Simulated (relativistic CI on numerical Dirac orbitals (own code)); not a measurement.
**What each ingredient does to the levels of Ac71+**

Base calculation: Dirac-Coulomb-Breit CI, separate exchange-only KLI orbitals for each configuration, model QED, unscaled Slater integrals.

Configuration list (outside the closed core [Ne]): 3s2 3p6, 3s2 3p5 3d, 3s 3p6 3d, 3s2 3p5 4s, 3s2 3p5 4p, 3s2 3p5 4d, 3s2 3p5 4f, 3s 3p6 4s, 3p6 3d2, 3p5 3d3, 3p5 3d2 4s, 3p5 3d2 4p, 3p5 3d2 4d, 3p5 3d2 4f, 3p6 3d 4s, 3p5 3d 4s2, 3p5 3d 4s 4p, 3p5 3d 4s 4d, 3p5 3d 4s 4f. Double excitations out of closed p, d and f shells are left out; levels of such configurations are missing from the list, as are those of other unlisted configurations, and high levels can miss mixing partners.

Variants: (1) P86 correlation estimate; (2) only the first 3 configurations. Shifts of the energy above 3s2 3p6 1S_0, in eV, for the lowest level and the first level of each name with at least 55 % of one term (blank where a level changes its place among those of its configuration and J or its character, or is not in the variant):

```tsv
Level	Base	Δ(1)	Δ(2)
3s2 3p6 1S_0	0.00	0.00	0.00
3s2 3p5 3d 3P°_0	302.35	+0.56	-0.33
3s2 3p5 3d 3P°_1	318.05	+0.56	-0.33
3s2 3p5 3d 3F°_4	496.46	+0.56	-0.34
3s2 3p5 3d 3D°_3	517.88	+0.56	-0.34
3s2 3p5 3d 1P°_1	555.53	+0.56	-0.33
3s2 3p5 3d 3F°_2	1170.70	+0.56	-0.34
3s 3p6 3d 3D_1	1468.16	+0.76	+0.02
3s 3p6 3d 3D_2	1477.42	+0.76	+0.06
3s 3p6 3d 3D_3	1652.51	+0.76	0.00
3s 3p6 3d 1D_2	1670.67	+0.76	+0.13
3p6 3d2 3F_2	2957.19	+1.39	
3p6 3d2 3P_0	2989.84	+1.39	
3p6 3d2 3F_3	3136.48	+1.39	
3p6 3d2 1G_4	3154.38	+1.39	
3p6 3d2 3P_1	3157.78	+1.39	
3p6 3d2 3F_4	3326.29	+1.39	
3p6 3d2 1S_0	3370.96	+1.39	
3p5 3d3 3I°_7	3632.31	+1.74
```

At this charge energies of transitions that change n are usually good to better than 1 %, and those within a shell (Δn = 0) to a few per cent.

Ionisation energy from the two ground configurations alone: base 8971.72 eV; P86 correlation estimate 8974.11 eV. The NIST ASD value (theoretical) is 8970 eV.

LS names give the leading component of a level, which can be under half, so a name can repeat, a term be missing and a line seem to break the LS rules.

Timing: 3 timed runs behind this took 0.09 to 1.7 s of wall time each, on one thread of Arm Neoverse V1. The hosts were shared with other jobs, which can slow a run.
